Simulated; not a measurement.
Reactions of CH8AlNSi (`CN[SiH2][AlH2]`).

Computed with an electronic-structure code on PBE0-D4/def2-TZVP structures; ΔE is electronic, products minus reactants. CBS: MP2 limit from def2 TZ/QZ plus the TZ coupled-cluster correction, frozen cores. This one scheme is used for every species. Each species was taken in one conformer, which may not be the lowest.

Q: Order these by ΔE at CCSD(T)/CBS, lowest first. (Estimate.)
A. `CN[SiH2][AlH2]` + `CC1=CC1` → `CC1=[C]([AlH2])C1` + `CN[SiH3]`
B. `CN[SiH2][AlH2]` + NH₃ → `CN[SiH2]N` + `[AlH3]`
C. `CN[SiH2][AlH2]` + `CBF` → `C[B](F)[AlH2]` + `CN[SiH3]`
D. `CN[SiH2][AlH2]` + H–F → `F[SiH2][AlH2]` + CH₃NH₂
E. `CN[SiH2][AlH2]` + `CS[Si]S` → `CS[Si]SC` + `N[SiH2][AlH2]`
F. `CN[SiH2][AlH2]` + H₂O → `CN[SiH2]O` + `[AlH3]`

A: F (-115.6 kJ/mol), D (-82.4 kJ/mol), B (-70.9 kJ/mol), A (-57.7 kJ/mol), E (-10.3 kJ/mol), C (+33.6 kJ/mol).

Largest T1 diagnostic: 0.015, for `CS[Si]SC`.

Wall-clock times of runs on species here: PBE0-D4/def2-TZVP vibrational analysis (13 runs), 0.8 s to 2.8 min each. They ran on 2 to 4 threads of various AMD EPYC and Arm Neoverse processors (where recorded). Some shared hosts; development build.
